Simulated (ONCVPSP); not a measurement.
**LDA (Perdew-Wang 92) ONCV dataset for Cs (Z = 55), fully relativistic all-electron reference.**

caesium (Cs), optimised norm-conserving Vanderbilt (ONCV), made with ONCVPSP 4.0.1 (LDA (Perdew-Wang 92), fully relativistic). Core [Xe], reference 6s0.5 (charge +0.5). Waves: 6s: rc 4.00 bohr, ncon 4, nbas 7, qcut 1.6 1/bohr, 1 projector; p scattering state at 0.2 Ha: rc 4.20 bohr, ncon 4, nbas 7, qcut 2.2 1/bohr, 2 projectors, debl 0.4 Ha; d scattering state at 0.21 Ha: rc 3.25 bohr, ncon 4, nbas 9, qcut 3.1 1/bohr, local. Local part: the d channel. Core correction: polynomial model core, fcfact 0.15.

Open shells are filled in proportion to 2j + 1.

In the p channel the program set the typed energies aside and used 0.050, 0.450 Ha (j = l + 1/2; the other j can differ). In the d channel the program set the typed energies aside and used 0.050 Ha (j = l + 1/2; the other j can differ).

All-electron outer shells of the reference configuration (LDA (PZ), scalar-relativistic, ld1.x):

```json
{"shell": "6s", "level (eV)": "-4.01", "outermost node (bohr)": "2.09", "outermost maximum (bohr)": "4.39"}
```

What the tests gave:

* Cutoffs needed: 1.0 Ha and 1.8 Ha (the cutoffs (Ha) at which the residual kinetic energy of the hardest occupied pseudo-wave falls to 1 and 0.1 mHa per electron) The cutoffs count occupied waves only; projector 2 of the p channel, the hardest unoccupied one, needs 4 Ha at the loose tolerance.
* Ghost test: ghosts flagged at negative energy: s at -14.3 eV, p3/2 at -14.8 eV, p1/2 at -14.9 eV; no localised positive-energy state flagged; a true bound ghost makes a file unfit for plane-wave use
* Configuration tests: 2 of 4 tests not solved or not reliable
* rms error of d²Exc/dni dnj: 26.92 mHa without and 5.49 mHa with the model core

Generation and tests took about 4.6 s on one core of a shared server CPU.
